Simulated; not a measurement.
Reactions of `CC([SeH])=C=N`.

Gas-phase electronic energies from the program, PBE0-D4/def2-TZVP geometries. CCSD(T)/CBS is the MP2 limit (def2-TZVPP, def2-QZVPP) plus CCSD(T) − MP2 in def2-TZVPP, frozen cores. This one scheme is used for every species. For Ge, Se outer-core shells are correlated without core-valence functions, which leaves a few kJ/mol of doubt a bond. Scalar relativity is left out up to krypton. One conformer a species, not always the lowest.

```tsv
reaction	CCSD(T)/CBS(def2) (kJ/mol)
`CC([SeH])=C=N` + `[CH3][Al]([OH])[SiH3]` → `[CH3][Al]([OH])[SeH]` + `CC([SiH3])=C=N`	-178
`CC([SeH])=C=N` + `[CH3][Zn][F]` → `[F][Zn][CH2][SeH]` + `CC=C=N`	16
`CC([SeH])=C=N` + `OC(S)S` → `OC(S)(S)[SeH]` + `CC=C=N`	15
`CC([SeH])=C=N` + SiH₄ → `CC([SiH3])=C=N` + H₂Se	?
`CC([SeH])=C=N` + H₂Se → `[SeH][SeH]` + `CC=C=N`	-37
`CC([SeH])=C=N` + `C=CCl` → `C=C(Cl)[SeH]` + `CC=C=N`	7
`CC([SeH])=C=N` + `C[O][GeH3]` → `C[O][GeH2][SeH]` + `CC=C=N`	?
```

(1) Fill in the missing values. (Estimate.)

Largest T1 diagnostic: 0.016, for `[CH3][Zn][F]`.

Answers

(1) The calculation gave: `CC([SeH])=C=N` + SiH₄ → `CC([SiH3])=C=N` + H₂Se: -55.6 kJ/mol; `CC([SeH])=C=N` + `C[O][GeH3]` → `C[O][GeH2][SeH]` + `CC=C=N`: -109.3 kJ/mol.

Wall-clock times of runs on species here (3 to 12 atoms): PBE0-D4/def2-TZVPP single point (16 runs), 0.45 to 20 s each; PBE0-D4/def2-TZVP vibrational analysis (14 runs), 4.5 s to 8.5 min each. They ran on 2 to 4 threads of various AMD EPYC, Arm Neoverse and Intel Xeon processors (where recorded). Some hosts were shared, and the program was a development build.
